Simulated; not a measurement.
Geometry optimisation, RKS BHLYP/STO-3G.

Input file:

```yaml
crystal:
  periodic: [false, false, false]
  atoms:
    - { symbol: C, position_ang: [-1.4765, -0.3556, -0.3668] }
    - { symbol: C, position_ang: [-0.0037, -0.4736, -0.2519] }
    - { symbol: Si, position_ang: [0.438, -1.7748, 1.0574] }
    - { symbol: C, position_ang: [0.8126, 0.8722, -0.017] }
    - { symbol: "N", position_ang: [0.666, 1.7488, -1.1639] }
    - { symbol: O, position_ang: [0.1662, 1.5835, 1.0552] }
    - { symbol: H, position_ang: [-1.7607, 0.3597, -1.2008] }
    - { symbol: H, position_ang: [-1.9326, 0.1087, 0.5313] }
    - { symbol: H, position_ang: [-2.0024, -1.2576, -0.5396] }
    - { symbol: H, position_ang: [0.37, -0.8993, -1.1693] }
    - { symbol: H, position_ang: [-0.1152, -3.0877, 0.6968] }
    - { symbol: H, position_ang: [-0.031, -1.4032, 2.4291] }
    - { symbol: H, position_ang: [1.9005, -1.8887, 1.1024] }
    - { symbol: H, position_ang: [1.7704, 0.7008, 0.2338] }
    - { symbol: H, position_ang: [-0.3173, 1.9565, -1.3179] }
    - { symbol: H, position_ang: [0.9984, 1.3046, -1.9612] }
    - { symbol: H, position_ang: [0.4985, 2.5053, 0.9226] }
basis:
  gaussian: { orbitals: STO-3G }
hamiltonian:
  xc: { name: BHLYP }
relax:
  f_tol: 0.02
  max_steps: 40
scf:
  lower_state_search: "off"
```

Launched with:

```bash
$ dft run input.yaml --threads 1 --pin off --max-ram 2048MiB --backend cpu --events-out ev --progress --plain --runs-dir out
```

Q: Where does it end, and by what steps?

A: It converged. Limits of this set-up: minimal basis. After 11 steps the energy has fallen by 1.018 eV; H17 moved furthest, 0.48 Å.

```csv
step,energy less start (eV),largest force component (eV/Å),accepted
0,0.0000,7.341,yes
1,-0.9098,0.920,yes
2,-0.9865,0.374,yes
3,-1.0028,0.209,yes
4,-1.0097,0.098,yes
5,-1.0119,0.086,yes
6,-1.0144,0.060,yes
7,-1.0161,0.058,yes
8,-1.0171,0.071,yes
9,-1.0179,0.065,yes
10,-1.0182,0.037,yes
11,-1.0183,0.016,yes
```

```xyz
17
Properties=species:S:1:pos:R:3
C -1.498 -0.331 -0.450
C 0.028 -0.540 -0.292
Si 0.410 -1.689 1.149
C 0.782 0.817 -0.097
N 0.530 1.894 -1.111
O 0.407 1.321 1.205
H -1.737 0.231 -1.356
H -1.899 0.215 0.406
H -2.016 -1.290 -0.516
H 0.411 -0.993 -1.211
H 0.026 -3.022 0.793
H -0.317 -1.300 2.318
H 1.815 -1.672 1.424
H 1.872 0.617 -0.148
H -0.505 1.962 -1.234
H 0.872 1.531 -2.029
H 0.800 2.248 1.189
```

Whether the end is a true minimum wasn't checked by a vibrational analysis.

Time of the run: 44 s on 1 thread of Arm Neoverse V1, on a shared host, peak memory 0.12 GiB.
